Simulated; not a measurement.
Consider the substitution at a C–O bond: `C[B-]1(F)OC(C(F)(F)F)=CC(C(F)(F)F)=[O+]1` + `OB(O)O` → `O[B-]1(O)OC(C(F)(F)F)=CC(C(F)(F)F)=[O+]1` + `CB(O)F`.

Computed with an electronic-structure code on PBE0-D4/def2-TZVP structures; ΔE is electronic, products minus reactants. CCSD(T)/CBS adds triple-zeta CCSD(T) − MP2 to the extrapolated MP2 energy (def2 sets, frozen cores). This one scheme is used for every species. DFT in def2-TZVPP. Each species was taken in one conformer, which may not be the lowest.

```json
{"level": "B2PLYP", "ΔE (kJ/mol)": "35.0"}
{"level": "PBE", "ΔE (kJ/mol)": "30.9"}
{"level": "r2SCAN", "ΔE (kJ/mol)": "33.6"}
{"level": "MP2/def2-TZVPP", "ΔE (kJ/mol)": "36.9"}
{"level": "CCSD/def2-TZVPP", "ΔE (kJ/mol)": "37.9"}
{"level": "HF/def2-QZVPP", "ΔE (kJ/mol)": "40.3"}
{"level": "MP2/CBS(def2)", "ΔE (kJ/mol)": "37.2"}
{"level": "CCSD/CBS(def2)", "ΔE (kJ/mol)": "38.3"}
```

(1) What does CCSD(T)/CBS give? (An estimate is asked.)

Largest T1 diagnostic among the species: 0.015.

Answers

(1) Computed: +37.0 kJ/mol. The listed levels differ from it by -2.0, -6.1, -3.4, -0.1, 0.9, 3.3, 0.2, 1.3 kJ/mol.

From PBE to PBE0 (25 % exact exchange), in def2-TZVPP and without D4, ΔE moves by +4.1 kJ/mol. In def2-TZVPP, CCSD(T) changes the Hartree–Fock value by −3.4 kJ/mol (the triples alone add −1.2 kJ/mol) and MP2 changes it by −3.2 kJ/mol.

CCSD(T)/CBS has its own doubt, a few kJ/mol and more with outer-core shells, so smaller differences from it don't rank the levels.

Wall times of runs on species here (7 to 20 atoms): PBE0-D4/def2-TZVPP single point (4 runs), 1.3 to 7 s each on 2 to 11 threads, plus one NVIDIA H100 GPU for 2 of the runs; PBE0-D4/def2-TZVP vibrational analysis, 2.2 min on 2 threads. The processor was AMD EPYC 7R13 (where recorded). Some hosts were shared, and the program was a development build.
